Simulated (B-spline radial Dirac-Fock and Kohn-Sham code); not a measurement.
# Photoemission from Ac at 2720 eV, detector at θ = 60°, φ = 180°

System: the Ac atom, 1s2 2s2 2p6 3s2 3p6 3d10 4s2 4p6 4d10 4f14 5s2 5p6 5d10 6s2 6p6 6d1 7s2. These are calculated numbers from an atomic code on a B-spline grid; the model is Dirac-Hartree-Slater photoionisation with a Latter tail; cross sections with all multipoles, angular parameters from the dipole term and its interference with E2. Thresholds are tabulated edges, those marked * orbital energies of the model. For linearly polarised light dσ/dΩ = σ/(4π) [1 + β P₂(cos θ) + (δ + γ cos²θ) sin θ cos φ], with θ from the polarisation vector and φ the angle between the beam and the projection of the electron momentum on the plane normal to the polarisation. The dipole factor is 1 + βP₂ and the non-dipole term is the rest of the bracket. Open shells are filled statistically over j.

| subshell | threshold (eV) | σ (kb) | β | γ | δ | dipole factor | non-dipole term | dσ/dΩ (kb/sr) |
| --- | --- | --- | --- | --- | --- | --- | --- | --- |
| 4s | 1269.0 | 12.9 | 1.76 | 0.74 | -0.001 | 0.781 | -0.160 | 0.638 |
| 4p1/2 | 1080.0 | 14.9 | 1.53 | 0.44 | 0.002 | 0.808 | -0.097 | 0.844 |
| 4p3/2 | 890.0 | 40.5 | 1.50 | 0.17 | 0.001 | 0.813 | -0.038 | 2.49 |
| 4d3/2 | 675.0 | 52.1 | 1.25 | -0.06 | 0.017 | 0.844 | -0.002 | 3.49 |
| 4d5/2 | 639.0 | 73.5 | 1.33 | -0.04 | 0.016 | 0.834 | -0.005 | 4.85 |
| 4f5/2 | 319.0 | 37.5 | 1.07 | 0.41 | 0.117 | 0.866 | -0.190 | 2.02 |
| 4f7/2 | 319.0 | 47.4 | 1.06 | 0.43 | 0.118 | 0.868 | -0.195 | 2.53 |
| 5s | 272.0 | 3.68 | 1.79 | 0.48 | -0.002 | 0.776 | -0.102 | 0.198 |
| 5p1/2 | 215.0 | 4.04 | 1.67 | 0.22 | -0.009 | 0.791 | -0.039 | 0.242 |
| 5p3/2 | 167.0 | 9.86 | 1.62 | 0.06 | -0.003 | 0.798 | -0.010 | 0.618 |
| 5d3/2 | 80.00 | 9.14 | 1.37 | -0.02 | 0.020 | 0.829 | -0.014 | 0.592 |
| 5d5/2 | 80.00 | 12.7 | 1.41 | 0.01 | 0.018 | 0.824 | -0.018 | 0.816 |
| 6s | 44.60* | 0.767 | 1.80 | 0.43 | -0.002 | 0.775 | -0.091 | 0.0417 |
| 6p1/2 | 28.75* | 0.715 | 1.70 | 0.18 | -0.010 | 0.788 | -0.031 | 0.0430 |
| 6p3/2 | 21.37* | 1.61 | 1.64 | 0.04 | -0.004 | 0.795 | -0.006 | 0.101 |
| 6d3/2 | 4.08* | 0.0676 | 1.38 | -0.01 | 0.020 | 0.827 | -0.016 | 0.00436 |
| 6d5/2 | 3.62* | 0.0864 | 1.42 | 0.02 | 0.018 | 0.823 | -0.020 | 0.00552 |
| 7s | 5.18* | 0.0839 | 1.80 | 0.42 | -0.002 | 0.775 | -0.090 | 0.00457 |
